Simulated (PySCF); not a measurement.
**Lu(CH3)3 at several levels of theory**

Computed with PySCF 2.14.0 (density fitting, no spin-orbit coupling) at the geometry relaxed with PBE:

```xyz
13
Lu(CH3)3 (singlet in the valence; each metal's 4f electrons, 14 of them, lie in its core potential, out of spins and levels)
Lu    0.0000    0.0000   -0.7922
C     2.1700   -0.0025    0.0266
H     2.9535    0.3486   -0.6860
H     2.2404    0.6706    0.9130
H     2.4839   -1.0150    0.3713
C    -1.0828    1.8805    0.0266
H    -1.7786    2.3835   -0.6860
H    -1.7010    1.6050    0.9130
H    -0.3630    2.6586    0.3713
C    -1.0872   -1.8780    0.0266
H    -1.1749   -2.7321   -0.6860
H    -0.5395   -2.2756    0.9130
H    -2.1210   -1.6437    0.3713
```

```json
{"level": "PBE", "basis": "Lu lcecp-1-SVP with ECP60, C def2-SVP, H def2-SVP", "state": "singlet", "HOMO (eV)": "-5.02", "gap (eV)": "2.70", "charge on Lu1 (e)": "0.83", "population of f-type functions on Lu1 (polarisation alone where 4f lies in the core)": "0.02", "dipole about the centre of mass (D)": "3.66", "largest force component (eV/Å)": "0.01"}
{"level": "revPBE", "basis": "the same", "state": "singlet", "HOMO (eV)": "-4.98", "gap (eV)": "2.75", "charge on Lu1 (e)": "0.87", "population of f-type functions on Lu1 (polarisation alone where 4f lies in the core)": "0.02", "dipole about the centre of mass (D)": "3.75", "largest force component (eV/Å)": "0.08"}
{"level": "PBE0", "basis": "the same", "state": "singlet", "HOMO (eV)": "-6.27", "gap (eV)": "4.56", "charge on Lu1 (e)": "1.02", "population of f-type functions on Lu1 (polarisation alone where 4f lies in the core)": "0.03", "dipole about the centre of mass (D)": "4.10", "largest force component (eV/Å)": "0.25"}
{"level": "wB97X", "basis": "the same", "state": "singlet", "HOMO (eV)": "-8.67", "gap (eV)": "8.64", "charge on Lu1 (e)": "1.03", "population of f-type functions on Lu1 (polarisation alone where 4f lies in the core)": "0.03", "dipole about the centre of mass (D)": "4.41", "largest force component (eV/Å)": "0.25"}
{"level": "PBE", "basis": "Lu lcecp-1-TZVP with ECP60, C def2-TZVP, H def2-TZVP", "state": "singlet", "HOMO (eV)": "-5.16", "gap (eV)": "2.75", "charge on Lu1 (e)": "1.36", "population of f-type functions on Lu1 (polarisation alone where 4f lies in the core)": "0.02", "dipole about the centre of mass (D)": "3.93", "largest force component (eV/Å)": "0.31"}
```

In the lcecp rows the 4f levels are missing from HOMO and gap, and the state counts the valence alone.

Charges are Mulliken's, which hang on the basis. The relaxation used the grid (50, 194), these runs (75, 302) or, all-electron (x2c bases, spin-free X2C Hamiltonian), (99, 590).

What does M06-L with Lu lcecp-1-SVP with ECP60, C def2-SVP, H def2-SVP give here?

state singlet, HOMO (eV) -5.17, gap (eV) 3.86, charge on Lu1 (e) 1.19, population of f-type functions on Lu1 (polarisation alone where 4f lies in the core) 0.02, dipole about the centre of mass (D) 4.42, largest force component (eV/Å) 0.28. Time: 15 s on 2 threads of Arm Neoverse V1, on a shared host, from an already converged density.

In the first row's basis the gap widens with exact exchange: 2.7 to 3.9 eV for PBE, revPBE, M06-L (none); 4.6 eV for PBE0 (a fixed share); 8.6 eV for wB97X (rising or full at long range).

A frequency check found unstable modes (3, the lowest at -44 cm⁻¹), so the relaxed geometry is probably a saddle point. An lcecp potential fixes the number of 4f electrons, so in runs with it no electron can move into or out of that shell.
